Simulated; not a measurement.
Results of a calculation; reference values are marked as such.
The actinium ion Ac50+, configuration [Kr] 4d3.

Code: a radial shooting solver on a logarithmic mesh with Libxc functionals. Model: scalar-relativistic Kohn-Sham, PBEsol, spin-polarised, spherical densities, point nucleus; open shells are filled with parallel spins first (spin-orbit coupling, left out, can overturn this in heavy ions).

Energy parts (Ry):
| part | energy |
|---|---|
| total | -47792.6723 |
| kinetic | 56096.1086 |
| electron-nucleus | -112723.4266 |
| Hartree | 9503.1861 |
| exchange-correlation | -668.5404 |

Orbitals (lengths in bohr, moments of r in powers of bohr; r(90%) holds 90 % of the orbital's charge):
1s up: occ. 1; eigenvalue (Ry) -8059.680; <r^4> 2.327e-07; r(90%) 0.0264
1s down: occ. 1; eigenvalue (Ry) -8059.671; <r^4> 2.327e-07; r(90%) 0.0264
2s up: occ. 1; eigenvalue (Ry) -1641.656; <r^4> 0.00003229; r(90%) 0.0938
2s down: occ. 1; eigenvalue (Ry) -1641.331; <r^4> 0.00003228; r(90%) 0.0938
2p up: occ. 3; eigenvalue (Ry) -1408.419; <r^4> 0.00002852; r(90%) 0.0909
2p down: occ. 3; eigenvalue (Ry) -1408.141; <r^4> 0.00002851; r(90%) 0.0908
3s up: occ. 1; eigenvalue (Ry) -544.7346; <r^4> 0.001089; r(90%) 0.225
3s down: occ. 1; eigenvalue (Ry) -544.5476; <r^4> 0.001087; r(90%) 0.225
3p up: occ. 3; eigenvalue (Ry) -479.0231; <r^4> 0.001246; r(90%) 0.233
3p down: occ. 3; eigenvalue (Ry) -478.8163; <r^4> 0.001243; r(90%) 0.233
3d up: occ. 5; eigenvalue (Ry) -421.0010; <r^4> 0.0009320; r(90%) 0.218
3d down: occ. 5; eigenvalue (Ry) -420.7136; <r^4> 0.0009301; r(90%) 0.218
4s up: occ. 1; eigenvalue (Ry) -251.4323; <r^4> 0.01615; r(90%) 0.438
4s down: occ. 1; eigenvalue (Ry) -250.6062; <r^4> 0.01618; r(90%) 0.438
4p up: occ. 3; eigenvalue (Ry) -227.3357; <r^4> 0.01964; r(90%) 0.461
4p down: occ. 3; eigenvalue (Ry) -226.5235; <r^4> 0.01970; r(90%) 0.461
4d up: occ. 3; eigenvalue (Ry) -204.3339; <r^4> 0.02014; r(90%) 0.466
4d down: occ. 0; eigenvalue (Ry) -203.5188; <r^4> 0.02021; r(90%) 0.467
4f up: occ. 0; eigenvalue (Ry) -183.4583; <r^4> 0.01474; r(90%) 0.435
4f down: occ. 0; eigenvalue (Ry) -182.7719; <r^4> 0.01473; r(90%) 0.435
5s up: occ. 0; eigenvalue (Ry) -143.6545; <r^4> 0.1319; r(90%) 0.735
5s down: occ. 0; eigenvalue (Ry) -143.2692; <r^4> 0.1327; r(90%) 0.736
5p up: occ. 0; eigenvalue (Ry) -132.6969; <r^4> 0.1604; r(90%) 0.772
5p down: occ. 0; eigenvalue (Ry) -132.3426; <r^4> 0.1614; r(90%) 0.774

The highest occupied level is 4d up at -2780.1 eV. Spin moment in Bohr magnetons: 3. Summed over all electrons, <r^2> = 1.768 bohr^2, which gives a Langevin (diamagnetic) susceptibility term of -1.4 x 10^-6 cm^3/mol.

Cost: the run behind this took 0.22 s (wall time) on one thread (processor not recorded).
